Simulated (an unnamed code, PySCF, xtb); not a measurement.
Reaction 2 R1 → P1, each structure at its B3LYP-D3(BJ)/def2-SVP stationary point, reached from a drawn start (curvature not checked).
P1: C12H12 (SMILES C12C3C4C1C1C4C4C5C3C2C5C14), charge 0, multiplicity 1.
R1, C6H6 (SMILES c1ccccc1) (charge 0, multiplicity 1):
```xyz
12

C      0.00000     1.39825     0.00000
C      1.21092     0.69913     0.00000
C      1.21092    -0.69913     0.00000
C      0.00000    -1.39825     0.00000
C     -1.21092    -0.69913     0.00000
C     -1.21092     0.69913     0.00000
H      0.00000     2.49113     0.00000
H      2.15738     1.24557     0.00000
H      2.15738    -1.24557     0.00000
H      0.00000    -2.49113     0.00000
H     -2.15738    -1.24557     0.00000
H     -2.15738     1.24557     0.00000
```

```csv
level,reaction energy (kcal/mol)
GFN1-xTB,20.78
GFN2-xTB,18.51
HF/cc-pVDZ,137.38
HF/cc-pVTZ,144.13
HF/cc-pVQZ,145.07
SVWN5/def2-TZVPP,87.69
PBE/def2-TZVPP,117.01
PBE-D3(BJ)/def2-TZVPP,111.44
PBE-D4/def2-TZVPP,109.92
BLYP/def2-TZVPP,155.36
BLYP-D3(BJ)/def2-TZVPP,144.20
BLYP-D4/def2-TZVPP,140.78
r2SCAN/def2-TZVPP,125.45
r2SCAN-D3(BJ)/def2-TZVPP,123.45
r2SCAN-D4/def2-TZVPP,123.29
B3LYP/def2-TZVPP,143.90
B3LYP-D3(BJ)/def2-TZVPP,134.72
B3LYP-D4/def2-TZVPP,132.85
PBE0/def2-TZVPP,108.18
PBE0-D3(BJ)/def2-TZVPP,103.04
PBE0-D4/def2-TZVPP,101.93
M06-2X/def2-TZVPP,117.30
wB97X-V/def2-TZVPP,96.43
wB97M-V/def2-TZVPP,106.57
MP2/cc-pVDZ,110.31
MP2/cc-pVTZ,113.97
MP2/cc-pVQZ,113.91
SCS-MP2/cc-pVDZ,108.84
SCS-MP2/cc-pVTZ,113.55
SCS-MP2/cc-pVQZ,113.58
CCSD/cc-pVDZ,107.20
CCSD(T)/cc-pVDZ,108.90
```

P less R. No zero-point or thermal terms.

Cores are frozen in the correlated methods.

Run with the unnamed code with Gaussian orbitals; PySCF for M06-2X and the D3/D4 terms; xtb for the GFN methods. Each number belongs to the level named beside it.
